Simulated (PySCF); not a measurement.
A GIAO shielding run with PySCF 2.14.0 with density-fitted response routines (density fitting, non-relativistic, gas phase) on `InChI=1S/C6H14Ge/c1-6(2)7-4-3-5-7/h6-7H,3-5H2,1-2H3`:

```
{"job": {"kind": "nmr", "xc": "PBE0", "basis": "pcSseg-1"}, "charge": 0, "multiplicity": 1}
C     -2.695550     1.075654    -0.097037
C     -2.040353    -0.277763    -0.355172
C     -2.066146    -1.172715     0.878293
Ge    -0.199784    -0.031115    -1.016818
C      1.083961    -1.540452    -1.016800
C      2.113291    -0.597419    -0.346155
C      1.217241     0.513012     0.256754
H     -2.718503     1.704725    -1.000788
H     -2.158425     1.638784     0.684642
H     -3.736641     0.954033     0.248641
H     -2.582594    -0.783525    -1.174354
H     -1.496692    -0.726960     1.711072
H     -1.636947    -2.167077     0.679713
H     -3.098545    -1.323608     1.237432
H     -0.213340     0.790116    -2.328862
H      0.743067    -2.332402    -0.330859
H      1.398911    -2.010619    -1.958797
H      2.768599    -0.161124    -1.117660
H      2.776880    -1.093246     0.383855
H      1.629728     1.531324     0.236979
H      0.913560     0.282439     1.290586
```

Hardware: 1 thread of an x86-64 server CPU, shared host. The job also computes population analyses, field gradients, ring-centre shieldings.

**Question.** How large is the calculation?

**Answer.** 82 electrons, 213 basis functions and 1174 auxiliary functions.

**Question.** How long does it take?

**Answer.** 54 s of wall time, with 12 SCF cycles and 4 response iterations. Times on a shared host scatter by some tens of per cent.

**Question.** And these other runs on the same molecule and hardware: GIAO shielding at mPW1PW91/pcSseg-1?

**Answer.** mPW1PW91/pcSseg-1: 213 functions, 55 s.
